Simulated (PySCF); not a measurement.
C₂H₇S, charge +1, singlet, geometry from GFN2-xTB; CCSD/3-21G (PySCF).

Starting point, a job that works:

Here is a job for PySCF.
```python
from pyscf import gto, scf, cc

mol = gto.M(
    atom='''
C     1.53145653    0.73564742    0.10694436
C     0.02726540    0.87468496    0.06850411
S    -0.75523355   -0.79638233   -0.18004300
H    -1.99146346   -0.50823109    0.28749942
H    -0.37068924    1.30238251    0.98666784
H    -0.29446314    1.46595224   -0.78878956
H     1.96823129    1.72963885    0.17858664
H     1.86336116    0.16284318    0.96947556
H     1.91447533    0.27099735   -0.79813333
H    -0.35804669   -1.34346000    0.99269072
''',
    basis='3-21g',
    charge=1,
    verbose=4,
)

mf = scf.RHF(mol)
mf.kernel()

mycc = cc.CCSD(mf)
mycc.kernel()
print('E(CCSD) = %.10f' % mycc.e_tot)
mf.analyze()
```

It converges to -474.92382 Eh.

Edit:
```diff
 mf = scf.RHF(mol)
-mf.kernel()
```

Problem. What does the program do after this edit?

Solution. The SCF wasn't run ahead of the correlated step. The program accepts it and gives the same energy as the correct input, -474.92382 Eh, so here the slip does no harm.

Edit:
```diff
 mf = scf.RHF(mol)
-mf.kernel()
+mf.kernel
+print('E =', mf.e_tot)
 print('E(CCSD) = %.10f' % mycc.e_tot)
-mf.analyze()
```

Problem. What does the program do after this edit?

Solution. mf.kernel was named but not called. The script prints E = 0, as no SCF has run by then; the correlated step runs the SCF itself and ends at -474.92382 Eh, so the printed SCF energy alone is wrong.

Edit:
```diff
-S    -0.75523355   -0.79638233   -0.18004300
+S    -0,75523355   -0.79638233   -0.18004300
```

Problem. What does the program do after this edit?

Solution. A coordinate of atom 3 has a decimal comma. The run ends without an error, but with the wrong result: -474.57646 Eh against -474.92382 Eh for the correct input (218.0 kcal/mol). Signs: nuclear repulsion 43.36 Eh in place of 116.50 Eh.

Edit:
```diff
-H     1.91447533    0.27099735   -0.79813333
```

Problem. What does the program do after this edit?

Solution. The line of atom 9 (H) was lost. The program stops before any SCF cycle: `RuntimeError: Electron number 33 and spin 0 are not consistent`.
